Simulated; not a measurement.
No13+, 89 electrons, occupied as [Hg] 5f7 6p2. Calculated with a radial shooting solver on a logarithmic mesh with Libxc functionals: non-relativistic Kohn-Sham, LDA (Slater exchange, Perdew-Wang correlation), spin-unpolarised, spherical densities, point nucleus; relativity is left out, which matters for an element this heavy.

Normalised radial functions P(r) = r R(r), r in bohr:

| r | 5s | 5p | 6p |
|---|---|---|---|
| 0.00116 | 0.0974 | 0.0036 | 0.0019 |
| 0.001547 | 0.1246 | 0.0063 | 0.0033 |
| 0.002048 | 0.1562 | 0.0107 | 0.0056 |
| 0.002731 | 0.1933 | 0.0184 | 0.0096 |
| 0.003642 | 0.2324 | 0.0313 | 0.0162 |
| 0.004819 | 0.2676 | 0.0515 | 0.0267 |
| 0.006428 | 0.2915 | 0.0841 | 0.0437 |
| 0.008573 | 0.2884 | 0.1335 | 0.0693 |
| 0.01134 | 0.2414 | 0.2013 | 0.1045 |
| 0.01513 | 0.1297 | 0.2903 | 0.1506 |
| 0.02002 | -0.0459 | 0.3835 | 0.1989 |
| 0.0267 | -0.2672 | 0.4522 | 0.2342 |
| 0.03561 | -0.4442 | 0.4324 | 0.2233 |
| 0.04712 | -0.4429 | 0.2601 | 0.1330 |
| 0.06284 | -0.1550 | -0.0931 | -0.0511 |
| 0.08382 | 0.3426 | -0.4938 | -0.2578 |
| 0.1109 | 0.6616 | -0.6288 | -0.3217 |
| 0.1479 | 0.3684 | -0.2249 | -0.1016 |
| 0.1973 | -0.4687 | 0.5451 | 0.2976 |
| 0.261 | -0.9371 | 0.8994 | 0.4431 |
| 0.3482 | -0.2742 | 0.2486 | 0.0354 |
| 0.4643 | 1.0068 | -0.9473 | -0.5543 |
| 0.6144 | 1.5571 | -1.5154 | -0.5292 |
| 0.8195 | 1.0852 | -1.1299 | 0.2608 |
| 1.093 | 0.4007 | -0.4624 | 1.0088 |
| 1.446 | 0.0794 | -0.1054 | 1.0039 |
| 1.929 | 0.0066 | -0.0107 | 0.4886 |
| 2.572 | 0.0002 | -0.0004 | 0.1115 |
| 3.404 | 0.0000 | 0.0000 | 0.0110 |

5s: eigenvalue -572.58 eV, 4 radial nodes at r = 0.0188, 0.0692, 0.169, 0.371 bohr, <r> = 0.633 bohr, 90 % of the charge inside 0.888 bohr. 5p: eigenvalue -508.34 eV, 3 radial nodes at r = 0.0588, 0.162, 0.370 bohr, <r> = 0.651 bohr, 90 % of the charge inside 0.920 bohr. 6p: eigenvalue -216.90 eV, 4 radial nodes at r = 0.0586, 0.160, 0.354, 0.756 bohr, <r> = 1.29 bohr, 90 % of the charge inside 1.79 bohr.

Time and hardware: the run behind this needed 0.13 s (wall time) on one thread (processor not recorded).
